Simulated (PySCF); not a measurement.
The geometry has D5d symmetry (within 0.05 Å) and had no frequency check at the DFT level, so a distortion to lower symmetry isn't ruled out.

Delta-SCF ions had no search for a lower state. Excitations are Tamm–Dancoff values on a coarser integration grid. The basis has no diffuse functions, so Rydberg states are missing or too high.

C10H10Ca2 with the pieces (SMILES) c1cc[cH-]c1 (charge 0, multiplicity 1)

The numbers are results of PBE0-D3(BJ)/def2-SVP (PySCF), not measurements.

```json
{
 "HOMO": "-4.16 eV",
 "dipole_moment": "0.06 D",
 "LUMO": "-0.82 eV",
 "HOMO–LUMO gap": "3.34 eV",
 "S1 excitation (TDA)": "2.66 eV",
 "S1 oscillator strength": "0.567",
 "brightest of the four lowest singlets (TDA)": "2.66 eV",
 "vertical ionisation energy (Delta-SCF)": "5.46 eV",
 "total_energy": "-47376.92 eV",
 "cost": "roughly 28 core-minutes"
}
```

Bonded distances (Å): Ca1–Ca2 3.745, Ca1–C3 2.629, Ca1–C4 2.630, Ca1–C5 2.630, Ca1–C6 2.630, Ca1–C7 2.629, Ca2–C13 2.629, Ca2–C14 2.630, Ca2–C15 2.630, Ca2–C16 2.629, Ca2–C17 2.629, C3–C4 1.417, C3–C7 1.417, C3–H8 1.091, C4–C5 1.417, C4–H9 1.091, C5–C6 1.417, C5–H10 1.091, C6–C7 1.417, C6–H11 1.091, C7–H12 1.091, C13–C14 1.417, C13–C17 1.417, C13–H18 1.091, C14–C15 1.417, C14–H19 1.091, C15–C16 1.417, C15–H20 1.091, C16–C17 1.417, C16–H21 1.091, C17–H22 1.091. Angles (°): Ca2–Ca1–C3 152.3, Ca2–Ca1–C4 153.0, Ca2–Ca1–C5 153.4, Ca2–Ca1–C6 152.8, Ca2–Ca1–C7 152.1, C3–Ca1–C4 31.3, C3–Ca1–C5 51.7, C3–Ca1–C6 51.7, C3–Ca1–C7 31.3, C4–Ca1–C5 31.2, C4–Ca1–C6 51.7, C4–Ca1–C7 51.7, C5–Ca1–C6 31.3, C5–Ca1–C7 51.7, C6–Ca1–C7 31.3, Ca1–Ca2–C13 152.6, Ca1–Ca2–C14 153.3, Ca1–Ca2–C15 153.2, Ca1–Ca2–C16 152.4, Ca1–Ca2–C17 152.1, C13–Ca2–C14 31.3, C13–Ca2–C15 51.7, C13–Ca2–C16 51.7, C13–Ca2–C17 31.3, C14–Ca2–C15 31.2, C14–Ca2–C16 51.7, C14–Ca2–C17 51.7, C15–Ca2–C16 31.3, C15–Ca2–C17 51.7, C16–Ca2–C17 31.3, Ca1–C3–C4 74.4, Ca1–C3–C7 74.4, Ca1–C3–H8 118.9, C4–C3–C7 108.0, C4–C3–H8 126.0, C7–C3–H8 126.0, Ca1–C4–C3 74.4, Ca1–C4–C5 74.4, Ca1–C4–H9 118.9, C3–C4–C5 108.0, C3–C4–H9 126.0, C5–C4–H9 126.0, Ca1–C5–C4 74.4, Ca1–C5–C6 74.4, Ca1–C5–H10 119.0, C4–C5–C6 108.0, C4–C5–H10 126.0, C6–C5–H10 126.0, Ca1–C6–C5 74.4, Ca1–C6–C7 74.4, Ca1–C6–H11 118.9, C5–C6–C7 108.0, C5–C6–H11 126.0, C7–C6–H11 126.0, Ca1–C7–C3 74.4, Ca1–C7–C6 74.4, Ca1–C7–H12 118.9, C3–C7–C6 108.0, C3–C7–H12 126.0, C6–C7–H12 126.0, Ca2–C13–C14 74.4, Ca2–C13–C17 74.4, Ca2–C13–H18 118.9, C14–C13–C17 108.0, C14–C13–H18 126.0, C17–C13–H18 126.0, Ca2–C14–C13 74.4, Ca2–C14–C15 74.4, Ca2–C14–H19 118.9, C13–C14–C15 108.0, C13–C14–H19 126.0, C15–C14–H19 126.0, Ca2–C15–C14 74.4, Ca2–C15–C16 74.4, Ca2–C15–H20 118.9, C14–C15–C16 108.0, C14–C15–H20 126.0, C16–C15–H20 126.0, Ca2–C16–C15 74.4, Ca2–C16–C17 74.4, Ca2–C16–H21 118.9, C15–C16–C17 108.0, C15–C16–H21 126.0, C17–C16–H21 126.0, Ca2–C17–C13 74.4, Ca2–C17–C16 74.4, Ca2–C17–H22 118.9, C13–C17–C16 108.0, C13–C17–H22 126.0, C16–C17–H22 126.0.
